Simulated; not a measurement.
Values are calculated unless marked as measured or tabulated.
Species: neutral darmstadtium. Configuration: [Rn] 5f14 6d9 7s1 (a chosen configuration; the ground configuration is not known). Level of theory: scalar-relativistic Kohn-Sham, LB94 model potential, spin-polarised, spherical densities, finite nucleus; open shells are filled with parallel spins first (spin-orbit coupling, left out, can overturn this in heavy ions); Fermi nuclear charge, rms radius 6.05 fm (estimated from 0.836 A^(1/3) + 0.57 fm) (a radial shooting solver on a logarithmic mesh with Libxc functionals).

Normalised radial functions P(r) = r R(r), r in bohr:

r,6p up,7s down
0.001858,0.0142,0.0600
0.002538,0.0225,0.0641
0.003468,0.0353,0.0646
0.004738,0.0547,0.0591
0.006472,0.0825,0.0449
0.008842,0.1202,0.0195
0.01208,0.1655,-0.0166
0.0165,0.2090,-0.0576
0.02255,0.2288,-0.0880
0.0308,0.1897,-0.0840
0.04208,0.0597,-0.0264
0.05749,-0.1439,0.0690
0.07853,-0.3004,0.1276
0.1073,-0.2172,0.0577
0.1466,0.1440,-0.1111
0.2002,0.4219,-0.1611
0.2736,0.1449,0.0478
0.3708,-0.4532,0.2374
0.5065,-0.5129,0.0498
0.692,0.2569,-0.3063
0.9453,0.9933,-0.2672
1.291,1.0059,0.2049
1.764,0.5628,0.6366
2.41,0.1888,0.7083
3.293,0.0363,0.4942
4.499,0.0035,0.2272
6.146,0.0001,0.0638
8.396,0.0000,0.0095

6p up: eigenvalue -58.765 eV, 4 radial nodes at r = 0.0464, 0.131, 0.295, 0.635 bohr, <r> = 1.22 bohr, 90 % of the charge inside 1.75 bohr. 7s down (empty): eigenvalue -12.976 eV, 6 radial nodes at r = 0.0106, 0.0461, 0.120, 0.259, 0.528, 1.15 bohr, <r> = 2.56 bohr, 90 % of the charge inside 3.76 bohr.

The run behind this needed 2.8 s on one thread (processor not recorded).
